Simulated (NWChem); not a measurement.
```csv
,SMILES,formula,geometry optimised at
A,C[O][PbH],"CH4OPb, singlet",PBE0/def2-SVP
B,C[O][Pb][Br],"CH3BrOPb, singlet",PBE0/def2-SVP
C,C[O][Pb][Cl],"CH3ClOPb, singlet",PBE0/def2-SVP
D,[F][Cd][SiH3],CdSiH3F,PBE0/def2-SVP
```

Task: Rank by static isotropic polarisability, lowest first, as NWChem gives it at PBE/def2-SVPD; def2 core potentials past Kr. Flexible species stand in one conformer each, which need not be the lowest.

Result: D (65.5 bohr³), A (68.9 bohr³), C (79.7 bohr³), B (89.9 bohr³)
